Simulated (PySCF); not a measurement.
Run record: geometry optimisation, `O=[N+]([O-])c1cccc(Br)c1`.

Method: PBE0-D3(BJ)/def2-SVP geometry optimisation, gas phase (PySCF 2.14.0). Start geometry: GFN2-xTB. A driver script takes a list of jobs; this job's settings line and coordinates (Å) are shown.

Input:
```
{"job": {"xc": "PBE0", "basis": "def2-SVP", "d3": "d3bj", "grid": 1, "maxiter": 30, "shake": 0.01, "kind": "geom"}, "charge": 0, "multiplicity": 1}
O      2.994270     0.860830    -0.134600
N      2.329660    -0.136940    -0.003490
O      2.787250    -1.239620     0.131050
C      0.924610    -0.015670    -0.009800
C      0.303160     1.225040    -0.173580
C     -1.077890     1.335340    -0.167480
C     -1.847680     0.196080    -0.012600
C     -1.235170    -1.035850     0.136610
Br    -2.329500    -2.587020     0.368410
C      0.124030    -1.168780     0.156980
H      0.926920     2.096860    -0.270840
H     -1.539080     2.294160    -0.279360
H     -2.961980     0.281630    -0.022350
H      0.594250    -2.121130     0.273280
```

Output:
```
step   0  E = -3008.90314007  max force = 0.057689
step   1  E = -3008.90648681  max force = 0.016052
step   2  E = -3008.90778092  max force = 0.008104
step   3  E = -3008.90706244  max force = 0.018313
step   4  E = -3008.90853814  max force = 0.005263
step   5  E = -3008.90795518  max force = 0.008338
step   6  E = -3008.90878522  max force = 0.001970
step   7  E = -3008.90877310  max force = 0.003278
step   8  E = -3008.90890099  max force = 0.001756
step   9  E = -3008.90889199  max force = 0.003086
step  10  E = -3008.90893276  max force = 0.001377
step  11  E = -3008.90893956  max force = 0.001214
step  12  E = -3008.90894698  max force = 0.000393
optimisation converged
```

Energies in Eh; «max force» is the largest Cartesian gradient component in Eh/bohr.

Question: At which steps does the energy rise by more than 1e-5 Eh?

Answer: At steps 3 (+0.72 mEh), 5 (+0.58 mEh) and 7 (+0.01 mEh).

Question: How much energy does the optimisation release, in kJ/mol?

Answer: E(step 0) − E(last step) = 0.005807 Eh, which is 15.2 kJ/mol.

Main results: final energy -3008.90895 Eh after 12 steps; dipole 3.78 D.

Question: Estimate the wall time. Hardware: Arm Neoverse V1, one thread (shared host). And the peak memory of the process?

Answer: About 5.2 min, with 0.78 GiB resident at the peak, the Python interpreter and its libraries included.
Labels such as C1 count atoms from 1, the log's own numbers from 0.
